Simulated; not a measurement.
At80+, 5 electrons, occupied as [He] 2s2 2p1. All-electron calculation, Dirac Kohn-Sham, BLYP, spin-unpolarised, spherical densities, finite nucleus; open shells fill j = l - 1/2 first; Fermi nuclear charge, rms radius 5.5391 fm. Program: a radial shooting solver on a logarithmic mesh with Libxc functionals.

Radial electron density D(r) = 4 pi r^2 rho(r):

r (bohr),D(r) (e/bohr)
0.0006522,7.907
0.0007122,8.998
0.000784,10.35
0.000863,11.88
0.0009424,13.47
0.001037,15.42
0.001142,17.62
0.001247,19.88
0.001373,22.63
0.001511,25.71
0.00165,28.83
0.001816,32.58
0.001999,36.71
0.002183,40.84
0.002403,45.73
0.002645,51.00
0.002888,56.15
0.003179,62.08
0.0035,68.30
0.003821,74.17
0.004207,80.67
0.00463,87.15
0.005056,92.94
0.005566,98.92
0.006127,104.3
0.00669,108.6
0.007364,112.3
0.008106,114.8
0.008852,115.9
0.009744,115.4
0.01073,113.3
0.01171,109.8
0.01289,104.4
0.01419,97.63
0.0155,90.40
0.01706,81.87
0.01878,73.22
0.0205,65.69
0.02257,58.48
0.02484,52.79
0.02713,49.21
0.02986,47.17
0.03287,46.90
0.0359,47.81
0.03951,49.43
0.04349,50.88
0.0475,51.37
0.05228,50.38
0.05755,47.44
0.06284,43.05
0.06917,36.77
0.07614,29.59
0.08315,22.89
0.09153,16.16
0.1007,10.57
0.11,6.647
0.1211,3.672
0.1333,1.836
0.1456,0.8839
0.1602,0.3554
0.1764,0.1255
0.1926,0.04278
0.212,0.01145

D(r) has 2 maxima, at r = 0.00907, 0.0471 bohr, and minima at 0.0318 bohr, inside which lie 2.34 electrons.

The run behind this took 0.03 s (wall time) on one thread (processor not recorded).
